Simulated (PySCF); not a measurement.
# Exercise with solution: chemical shift, span and skew from a shielding tensor

Al(H)(F)2(AsH3) (AlAsF2H4), SMILES [AsH3].[F][AlH][F] (of its parts, which are bonded in the computed structure), neutral, multiplicity 1. Atoms are numbered in the order given.

```xyz
8

Al     1.3571     0.4520     0.0000
H      1.4995     2.0166     0.0000
F      1.6145    -0.4008     1.4189
F      1.6145    -0.4008    -1.4189
As    -1.2786    -0.0032     0.0000
H     -2.1681     0.4458    -1.1397
H     -1.6723    -1.4637     0.0000
H     -2.1681     0.4458     1.1397
```
Charge 0, spin multiplicity 1.

Geometry: B3LYP-D3(BJ)/def2-SVP. The structure was generated by enumeration; whether it is a known compound was not checked.

GIAO shieldings from PBE/pcSseg-1 (PySCF), non-relativistic, no solvent. The symmetric part of the tensor of F3 has the principal values 251.1, 310.8, 389.4 ppm. The same nucleus in CFCl3 has σ = 133.6 ppm at this level (PySCF, at its B3LYP-D3(BJ)/def2-TZVP geometry).

**Question.** Work out the isotropic shielding, the ¹⁹F shift against CFCl3, the span and the skew.

**Answer.** 
σ(iso) = (σ11 + σ22 + σ33)/3 = 317.1 ppm. δ = σ(ref) − σ(iso) = 133.6 − (317.1) = -183.5 ppm.
Span Ω = σ33 − σ11 = 138.3 ppm. Skew κ = 3(σ(iso) − σ22)/Ω = 0.14. Tumbling in solution averages the tensor to δ; in a static solid the shielding alone would spread this spin-1/2 line over Ω.
